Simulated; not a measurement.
Polarisabilities and homonuclear dispersion coefficients (atomic units). All-electron calculation, scalar-relativistic Kohn-Sham, LB94 model potential, spin-polarised, spherical densities, finite nucleus; open shells are filled with parallel spins first (spin-orbit coupling, left out, can overturn this in heavy ions); Fermi nuclear charge, rms radius of each element as measured or else 0.836 A^(1/3) + 0.57 fm. Program: a radial shooting solver on a logarithmic mesh with Libxc functionals. Response by self-consistent Sternheimer equations with the Hartree and adiabatic LDA kernel, the relativistic mass of each level held fixed and spin-orbit coupling left out. For heavy and open-shell atoms this level of theory can miss by tens of per cent. "Uncoupled" leaves out the induced potential. Quadrupole and octupole values are given only where no p, d or f shell is open.

| species | configuration | alpha1 (bohr^3) | alpha1, uncoupled | alpha2 (bohr^5) | alpha3 (bohr^7) | C6 | C8 | recommended alpha1 |
|---|---|---|---|---|---|---|---|---|
| Bh2+ | [Rn] 5f14 6d4 7s1 | 18.42 | 31.06 | - | - | 156.8 | - | - |
| Lu3+ | [Xe] 4f14 | 4.312 | 8.504 | 7.883 | 44.77 | 21.31 | 224.3 | - |
| C | [He] 2s2 2p2 | 11.91 | 16.48 | - | - | 46.15 | - | 11.3 +/- 0.4 |
| Nd | [Xe] 4f4 6s2 | 149.9 | 275.8 | - | - | 2257 | - | 208 +/- 20 |
| Rn3+ | [Hg] 6p3 | 11.00 | 17.89 | - | - | 79.59 | - | - |
| Mg+ | [Ne] 3s1 | 27.13 | 31.49 | 137.9 | 1351 | 104.9 | 3427 | - |

Recommended values: Schwerdtfeger and Nagle, table of static dipole polarisabilities (2023 update), measured or computed.

Timing: 6 timed runs behind this took 0.2 to 5.1 s of wall time each (median 1.4 s), on one thread (processor not recorded).
